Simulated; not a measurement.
Reaction (isomerisation): `CC(C)[Si]Cl` → `C[Si]1(Cl)CC1`

Computed with an electronic-structure code on PBE0-D4/def2-TZVP structures; ΔE is electronic, products minus reactants. CCSD(T)/CBS is the MP2 limit (def2-TZVPP, def2-QZVPP) plus CCSD(T) − MP2 in def2-TZVPP, frozen cores. DFT in def2-TZVPP. One conformer a species, not always the lowest.

| level | ΔE (eV) |
| --- | --- |
| PBE0-D4 | -0.74 |
| ωB97X-V | -0.76 |

(1) What does CCSD(T)/CBS give? (Estimate.)

Largest T1 diagnostic among the species: 0.011.

Results:

(1) The calculation gave: -0.64 eV. The listed levels differ from it by -0.10, -0.12 eV.

From PBE to PBE0 (25 % exact exchange), in def2-TZVPP and without D4, ΔE moves by −0.07 eV. The D4 term adds +0.05 eV with B3LYP and +0.03 eV with PBE0; it sums over pairs of atoms, weighted by their polarisabilities, and B3LYP, whose exchange is more repulsive, gets the larger term.

B3LYP here is the variant with VWN-RPA as its local correlation; programs differ in this.

CCSD(T)/CBS has its own doubt, a few kJ/mol and more with outer-core shells, so smaller differences from it don't rank the levels.

Wall times of runs on species here (12 atoms): PBE0-D4/def2-TZVPP single point (2 runs), 3 to 4.1 s each; PBE0-D4/def2-TZVP vibrational analysis, 3.3 min. They ran on 4 threads of Arm Neoverse V1 or Arm Neoverse V2. The hosts were shared, and the program was a development build.
